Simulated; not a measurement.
`C[SiH](Cl)[SeH]` + HBr → `C[SiH](Cl)Br` + H₂Se at 400 K and 1 bar (ligand exchange at the Si–Se bond).

Isolated molecules relaxed with PBE0-D4/def2-TZVP; ΔE leaves out vibrations. CBS: MP2 limit from def2 TZ/QZ plus the TZ coupled-cluster correction, frozen cores. For Br, Se outer-core shells are correlated without core-valence functions, which leaves a few kJ/mol of doubt a bond. Scalar relativity is left out up to krypton. Each species was taken in one conformer, which may not be the lowest.

```json
{"species": "`C[SiH](Cl)[SeH]`", "CCSD(T)/CBS energy (Eh)": "-3190.71776", "H − E (kJ/mol)": "178.8", "S (J/(mol·K))": "388.3"}
{"species": "HBr", "CCSD(T)/CBS energy (Eh)": "-2573.91920", "H − E (kJ/mol)": "27.6", "S (J/(mol·K))": "207.2"}
{"species": "`C[SiH](Cl)Br`", "CCSD(T)/CBS energy (Eh)": "-3362.75163", "H − E (kJ/mol)": "156.4", "S (J/(mol·K))": "370.1"}
{"species": "H₂Se", "CCSD(T)/CBS energy (Eh)": "-2401.89790", "H − E (kJ/mol)": "49.4", "S (J/(mol·K))": "229.5"}
```

H − E and S are ideal-gas, rigid-rotor, harmonic terms from PBE0-D4/def2-TZVP, for one conformer and one mirror image of each species. 1 Eh = 2625.50 kJ/mol, R = 8.31446 J/(mol·K).

Problem. By hand: ΔE, ΔH, ΔS and ΔG.

Solution. ΔE = (-3362.75163) + (-2401.89790) − (-3190.71776) − (-2573.91920) = -0.01257 Eh = -33.0 kJ/mol. Δ(H − E) = 156.4 + 49.4 − 178.8 − 27.6 = -0.6, so ΔH = -33.6 kJ/mol. ΔS = 370.1 + 229.5 − 388.3 − 207.2 = 4.1 J/(mol·K). ΔG = -33.6 − 400 × (4.1)/1000 = -35.2 kJ/mol.

Problem. By hand: the equilibrium constant, and the temperature at which ΔG would vanish if ΔH and ΔS stayed fixed.

Solution. log₁₀ K = −ΔG/(RT ln 10) = 4.6. ΔH and −TΔS have one sign here, so there is no such temperature. One of them is within its doubt of zero, so this could turn.

The number of gas molecules stays the same, so ΔS is small and ΔH decides. A doubt of 5 kJ/mol in ΔE shifts log₁₀ K by 0.7 here. Other conformers and mirror images would add mixing entropy, several J/(mol·K) or more a flexible species. These are equilibria of isolated gas molecules and say nothing of rates. Largest T1 diagnostic: 0.009 (customary marks: 0.02 for closed shells, 0.045 for open ones).

Wall-clock times of runs on species here (2 to 9 atoms): PBE0-D4/def2-TZVP relaxation (4 runs), 2.5 to 18 s each; PBE0-D4/def2-TZVP vibrational analysis (4 runs), 3.5 to 94 s each. They ran on 2 to 4 threads of various AMD EPYC and Intel Xeon processors. The hosts were shared with other jobs. The program was a development build.
